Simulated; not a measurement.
`[SiH3]CB[AsH2]` + H₂S → `[SiH3]CBS` + `[AsH3]` at 500 K and 1 bar (cleavage of the B–As bond).

Isolated molecules relaxed with PBE0-D4/def2-TZVP; ΔE leaves out vibrations. CCSD(T)/CBS adds triple-zeta CCSD(T) − MP2 to the extrapolated MP2 energy (def2 sets, frozen cores). This one scheme is used for every species. For As outer-core shells are correlated without core-valence functions, which leaves a few kJ/mol of doubt a bond. Scalar relativity is left out up to krypton. Each species was taken in one conformer, which may not be the lowest.

```json
{"species": "`[SiH3]CB[AsH2]`", "CCSD(T)/CBS energy (Eh)": "-2591.73639", "H − E (kJ/mol)": "262.4", "S (J/(mol·K))": "437.4"}
{"species": "H₂S", "CCSD(T)/CBS energy (Eh)": "-398.97279", "H − E (kJ/mol)": "57.0", "S (J/(mol·K))": "224.0"}
{"species": "`[SiH3]CBS`", "CCSD(T)/CBS energy (Eh)": "-753.94430", "H − E (kJ/mol)": "242.6", "S (J/(mol·K))": "404.5"}
{"species": "`[AsH3]`", "CCSD(T)/CBS energy (Eh)": "-2236.79077", "H − E (kJ/mol)": "76.6", "S (J/(mol·K))": "245.1"}
```

H − E and S are ideal-gas, rigid-rotor, harmonic terms from PBE0-D4/def2-TZVP, for one conformer and one mirror image of each species. 1 Eh = 2625.50 kJ/mol, R = 8.31446 J/(mol·K).

Question: By hand: ΔE, ΔH, ΔS and ΔG.

Answer: ΔE = (-753.94430) + (-2236.79077) − (-2591.73639) − (-398.97279) = -0.02589 Eh = -68.0 kJ/mol. Δ(H − E) = 242.6 + 76.6 − 262.4 − 57.0 = -0.2, so ΔH = -68.2 kJ/mol. ΔS = 404.5 + 245.1 − 437.4 − 224.0 = -11.8 J/(mol·K). ΔG = -68.2 − 500 × (-11.8)/1000 = -62.3 kJ/mol.

Question: By hand: the equilibrium constant, and the temperature at which ΔG would vanish if ΔH and ΔS stayed fixed.

Answer: log₁₀ K = −ΔG/(RT ln 10) = 6.5. ΔG = 0 at ΔH/ΔS = 5780 K, far beyond where these terms or the molecules hold.

The number of gas molecules stays the same, so ΔS is small and ΔH decides. A doubt of 5 kJ/mol in ΔE shifts log₁₀ K by 0.5 here. Other conformers and mirror images would add mixing entropy, several J/(mol·K) or more a flexible species. Modes under 60 cm⁻¹, often nearly free rotors, make the harmonic entropy too high. These are equilibria of isolated gas molecules and say nothing of rates. Largest T1 diagnostic: 0.013 (customary marks: 0.02 for closed shells, 0.045 for open ones).

Wall-clock times of runs on species here (3 to 12 atoms): PBE0-D4/def2-TZVP relaxation (4 runs), 0.6 to 56 s each; PBE0-D4/def2-TZVP vibrational analysis (4 runs), 2.9 s to 3.5 min each. They ran on 2 to 4 threads of Arm Neoverse V1 or Intel Xeon 6975P-C (where recorded). Some hosts were shared, so the times are rough. The program was a development build.
